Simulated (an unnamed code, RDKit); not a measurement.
Molecule: methylhydroxycarbene, C2H4O, net charge 0, singlet state. SMILES: [C](C)O. All geometries are of the cis conformer (O3-H7 points to the methyl side), not the lower-lying trans one.

Atoms: C1, C2, O3, H4, H5, H6, H7. Bonds: C1-C2, C1-H4, C1-H5, C1-H6, C2-O3, O3-H7.

Optimised bond lengths (Å) and angles (degrees) at several levels: UFF with RDKit (bonding perceived as the ylide, with a C(-)=O(+) double bond); SVWN5/def2-TZVP with the unnamed code; r2SCAN/def2-TZVP with the unnamed code; B3LYP-D3(BJ)/def2-TZVP with the unnamed code; MP2/def2-TZVP with the unnamed code.

| coordinate | UFF | SVWN5/def2-TZVP | r2SCAN/def2-TZVP | B3LYP-D3(BJ)/def2-TZVP | MP2/def2-TZVP |
|---|---|---|---|---|---|
| C1-C2 | 1.497 | 1.460 | … | 1.488 | 1.493 |
| C1-H4 | 1.109 | 1.105 | … | 1.094 | 1.093 |
| C1-H6 | 1.110 | 1.122 | … | 1.106 | 1.103 |
| C2-O3 | 1.224 | 1.284 | … | 1.300 | 1.303 |
| O3-H7 | 0.968 | 1.019 | … | 0.991 | 0.987 |
| C2-C1-H4 | 109.3 | 108.8 | … | 108.3 | 107.9 |
| C2-C1-H6 | 109.8 | 113.7 | … | 114.9 | 115.1 |

Some entries are withheld; supply them.


- C1-C2, r2SCAN/def2-TZVP: 1.484
- C1-H4, r2SCAN/def2-TZVP: 1.095
- C1-H6, r2SCAN/def2-TZVP: 1.108
- C2-O3, r2SCAN/def2-TZVP: 1.301
- O3-H7, r2SCAN/def2-TZVP: 0.995
- C2-C1-H4, r2SCAN/def2-TZVP: 108.3
- C2-C1-H6, r2SCAN/def2-TZVP: 115.1
